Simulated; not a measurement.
Cartesian coordinates in Å:
```
F 2.4994 0.4800 0.0505
B 1.2454 0.2428 0.3783
O 0.3415 0.1939 -0.6261
C -0.9848 -0.1130 -0.3663
F -1.1735 -1.4556 -0.5219
H 0.9406 0.0992 1.5260
H -1.2646 0.1476 0.6596
H -1.6042 0.4051 -1.1001
```

Charge 0, multiplicity 1.

Question: List the ωB97M-V/def2-TZVPP orbital energies in eV. (An estimate is asked.)

Answer: Computed: Occupied: -677.96, -677.82, -527.39, -285.45, -190.00, -37.07, -36.90, -32.76, -22.86, -19.25, -18.02, -17.72, -17.65, -15.91, -15.83, -14.97, -13.79, -13.09, -13.01, -12.10. Lowest empty: 1.81, 2.77, 3.02, 3.46, 4.11, 4.47, 5.16, 5.62.

Wall time of a run on this molecule: wB97M-V/def2-TZVPP single point, 18 s. It ran on 2 threads of Arm Neoverse N1. Shared host; development build.
